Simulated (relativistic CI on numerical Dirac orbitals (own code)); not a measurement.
**Po LXXIX: sensitivity of the levels to the model**

Base calculation: Dirac-Coulomb-Breit CI, KLI orbitals optimised for each configuration, model QED, unscaled Slater integrals.

CI space (outside the closed core 1s2): 2s2.2p2, 2s.2p3, 2p4, 2s2.2p.3s, 2p3.3s, 2p3.3p, 2s2.2p.3p, 2p3.3d, 2s2.2p.3d, 2s.2p2.3s, 2s.2p2.3p, 2s.2p2.3d, 2s2.2p.4s, 2s2.2p.4p, 2s2.2p.4d, 2s2.2p.4f. Levels of other configurations are missing.

Variants: (1) Breit term removed; (2) non-relativistic limit. Shifts of the energy above 2s2.2p2 3P_0, in eV, for the lowest level and the first level of each name with at least 55 % of one term (blank where a level changes its place among those of its configuration and J or its character, or is not in the variant):

```tsv
Level	Base	Δ(1)	Δ(2)
2s2.2p2 3P_0	0.0	0.0	0.0
2s2.2p2 3P_1	2565.0	+32.9	-2565.0
2s2.2p2 1D_2	2583.0	+45.2	
2s2.2p2 3P_2	5183.7	+68.7	
2s2.2p2 1S_0	5259.9	+54.9	-5163.5
2s.2p3 3D°_3	5521.2	+59.1	-5256.1
2s.2p3 3P°_0	5602.5	+28.8	-5290.6
2s.2p3 1D°_2	5636.9	+49.2	
2s.2p3 3P°_1	5642.5	+36.7	
2p4 3P_2	6035.5	+14.2	-5419.5
2p4 1S_0	6114.5	+0.2	
2p4 3P_1	8623.7	+37.9	-8007.7
2p4 1D_2	8642.0	+50.1	-7979.8
2p4 3P_0	11279.4	+64.0	
2s2.2p.3s 3P°_0	14110.2	+54.1	-1892.6
2s2.2p.3s 3P°_1	14114.0	+56.5	-1896.4
2s2.2p.3p 3D_1	14218.7	+49.2	
2s2.2p.3p 3P_0	14280.8	+44.0	-1965.3
2s.2p2.3s 3P_0	14507.9	+21.2	-2100.7
2s2.2p.3d 3F°_2	15079.2	+59.2	
2s2.2p.3s 3P°_2	16740.8	+86.5	-4523.3
2s2.2p.3s 1P°_1	16751.8	+85.7	-4519.1
```

At this charge energies of transitions that change n are usually good to better than 1 %, and those within a shell (Δn = 0) to a few per cent.

Ionisation energy from one configuration of each of the two ions, the ground ones as tabulated or assumed: base 24854.3 eV; Breit term removed 24918.9 eV. The NIST ASD value (theoretical) is 24860 ± 120 eV.

LS names give the leading component of a level, which can be under half, so a name can repeat, a term be missing and a line seem to break the LS rules.

Time and hardware: 3 timed runs behind this needed 0.17 to 0.57 s of wall time each, on one thread (processor not recorded).
